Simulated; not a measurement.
The structure below was handed to an optimiser as a first guess. Si2Br2, start arrangement: linear.

```xyz
4

Si     0.0000     0.0000    -1.1100
Si     0.0000     0.0000     1.1100
Br     0.0000     0.0000    -3.4200
Br     0.0000     0.0000     3.4200
```
Charge 0, spin multiplicity 1.

**Question.** Where does a relaxation with PBE0-D3(BJ)/def2-TZVP, restricted take it?

**Answer.** After 4 energy evaluations the energy has fallen by 0.414 eV and the network of the start is kept, and the end is a linear chain Br–Si–Si–Br. The end point (D∞h): saddle of order 3, 199i, 70i, 58i cm⁻¹. The lowest imaginary mode moves mainly Si1, Si2. The symmetry of the start probably held the run here.
Pushed off the saddle, the structure relaxes by a further 1.57 eV and now the bonds are those of the previous point: a trans-bent chain Br–Si–Si–Br (now against before: Si–Si 2.17 against 2.59 Å; Br–Si 2.21 against 2.26 Å; sorted bond angles differing by up to 58°). The end point (C2h): minimum.

Final geometry:
Bond lengths (Å): Si1–Si2 2.173, Si1–Br3 2.214, Si2–Br4 2.214; angles (°): Si2–Si1–Br3 121.8, Si1–Si2–Br4 121.8.

Another start of this set ends 1.17 eV lower at this level (three-dimensional, 5 bonds (2 Br with 2 neighbours, 2 Si with 3 neighbours); C2v). The multiplicity was held at 1; other spin states were not compared, and one may lie lower. At the first point: This linear structure has bending modes that are not degenerate, as happens for one component of a Π or Δ state; one real determinant describes such a state only in part, and the triplet of the same configuration is expected lower. Bonds are judged by distance (1.2 times the sum of covalent radii, 1.32 for bridging hydrogen, 1.5 where pieces are held stiffly; atoms across a flat four-ring of two O, N, S or halogen bridges, and doubly bridged s-block atoms, are not joined).
